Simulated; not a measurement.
# Errors in the atomisation enthalpy at 298 K

8 molecules with two or more fluorines; the atomisation enthalpy at 298 K in kJ/mol, computed less measured. Shapes, held fixed at every level: PBE0-D4/def2-TZVP. Flexible molecules stand in one conformer, not always the lowest. Thermal terms are harmonic and unscaled (PBE0-D4/def2-TZVP); the spin-orbit lowering of the free atoms is taken from their spectra. Programs: an electronic-structure code. Measured values: Active Thermochemical Tables, CRC Handbook of Chemistry and Physics, NIST-JANAF tables.

Levels: A = HF/def2-TZVPP; B = PBE0-D4/def2-TZVPP; C = wB97M-V/def2-TZVPP.

```
                                molecule  from tabulated heats      A    B    C
             CBr2F2 (SMILES FC(F)(Br)Br)                  1484   -635  +18   -7
           CHBrF2 (bromodifluoromethane)                  1630   -577  +13   +1
              SF4 (sulfur tetrafluoride)                  1358   -743   -7  +21
               C2HF3 (trifluoroethylene)                  2378   -802  +38  +21
     C2Cl2F4 (SMILES FC(F)(Cl)C(F)(F)Cl)                  2931  -1100  +27  +11
C2Cl3F3 (1,1,2-trichlorotrifluoroethane)                  2753  -1054  +53  +31
          C2H3F3 (1,1,1-trifluoroethane)                  3070   -900  +20  +18
C4F8 (SMILES FC1(F)C(F)(F)C(F)(F)C1(F)F)                  5045  -1792  +91  +52
```

(1) Sum up the errors.

Results:

(1) 
| level | kind | mean error | mean absolute error | worst case |
| --- | --- | --- | --- | --- |
| HF/def2-TZVPP | Hartree–Fock | -950.4 | 950.4 | C4F8 |
| PBE0-D4/def2-TZVPP | global hybrid | +31.6 | 33.4 | C4F8 |
| wB97M-V/def2-TZVPP | range-separated hybrid | +18.5 | 20.2 | C4F8 |

On this set wB97M-V/def2-TZVPP has the smallest mean absolute error and HF/def2-TZVPP the largest. HF/def2-TZVPP is too low in 8 of 8; PBE0-D4/def2-TZVPP is too high in 7 of 8; wB97M-V/def2-TZVPP is too high in 7 of 8. The heats of C2Cl3F3, C2H3F3, C4F8 come from older tables and can be uncertain by 10 kJ/mol or more. The molecules' own spin-orbit binding is left out, so errors for heavy halides read too negative. The tabulated values of SF4, C2HF3, C2Cl2F4 are in doubt (older tables, estimates, or at odds with other calculations) and kept here. Over the 5 molecules whose values aren't doubted the mean absolute errors are A 991.6; B 39.0; C 21.8. For HF/def2-TZVPP the error grows with the size of the molecule. Hartree–Fock lacks correlation and underbinds. Relativity is left out for Br. The set is small.

Run times: 32 timed runs behind this (inputs of 5 to 12 atoms) took 1.3 s to 1.8 min of wall time each (median 9.3 s), on 2 to 4 threads of various AMD EPYC, Arm Neoverse and Intel Xeon processors (where recorded), plus one NVIDIA H100 GPU for 10 of the runs. Among them: PBE0-D4/def2-TZVPP single point (8 runs), 1.3 to 6.5 s each on 2 to 4 threads, plus one NVIDIA H100 GPU for 2 of the runs; wB97M-V/def2-TZVPP single point (8 runs), 4.1 to 20 s each on 2 to 4 threads, plus one NVIDIA H100 GPU for 2 of the runs; PBE0-D4/def2-TZVP vibrational analysis (8 runs), 22 s to 1.8 min each on 2 to 4 threads, plus one NVIDIA H100 GPU for 3 of the runs. Each time covers all that its run computed. Some hosts and some GPUs were shared, so the times are rough. The program was a development build.
